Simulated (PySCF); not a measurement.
acetone (C3H6O), singlet, geometry from GFN2-xTB; M062X/6-31G, TDA in PySCF.

This input is right and runs as meant.

Here is a job for PySCF.
```python
from pyscf import gto, scf, dft, tdscf

mol = gto.M(
    atom='''
O    -0.002024    0.005028    1.401633
C    -0.000286    0.000711    0.198193
C    -0.005986    1.265969   -0.624218
C     0.007775   -1.270415   -0.615100
H     0.000188    2.136724    0.025693
H    -0.000284   -2.136485    0.041021
H    -0.892406    1.290813   -1.254203
H     0.867702    1.289622   -1.271639
H     0.896010   -1.299769   -1.242328
H    -0.864040   -1.298721   -1.264854
''',
    basis='6-31g',
    charge=0,
    spin=0,
    verbose=4,
)

mf = dft.RKS(mol)
mf.xc = 'm062x'
mf.kernel()
td = mf.TDA()
td.nstates = 5
td.kernel()
td.analyze()
```

It converges to -192.99966 Eh.

Edit:
```diff
 mf.xc = 'm062x'
+mf.max_cycle = 2
 mf.kernel()
```

**Question.** Predict the outcome of the edited job.

**Answer.** The response ran on an unconverged SCF. The run doesn't converge: `WARN: Ground state SCF is not converged`.

Edit:
```diff
 mf.kernel()
-td = mf.TDA()
+td = mf.TDDFT_TDA()
 td.nstates = 5
```

**Question.** What happens when this is run?

**Answer.** The class name is misspelt. The run stops with an error: `AttributeError: 'RKS' object has no attribute 'TDDFT_TDA'`.

Edit:
```diff
 ''',
-    basis='6-31g',
+    basis='sto-3g',
     charge=0,
```

**Question.** Predict the outcome of the edited job.

**Answer.** A minimal basis was used for excited states. The run ends without an error and gives excitation energies of 3.95, 9.13, 10.86, 11.88, 12.75 eV, where the correct input gives 4.18, 8.92, 9.12, 9.25, 10.03 eV.
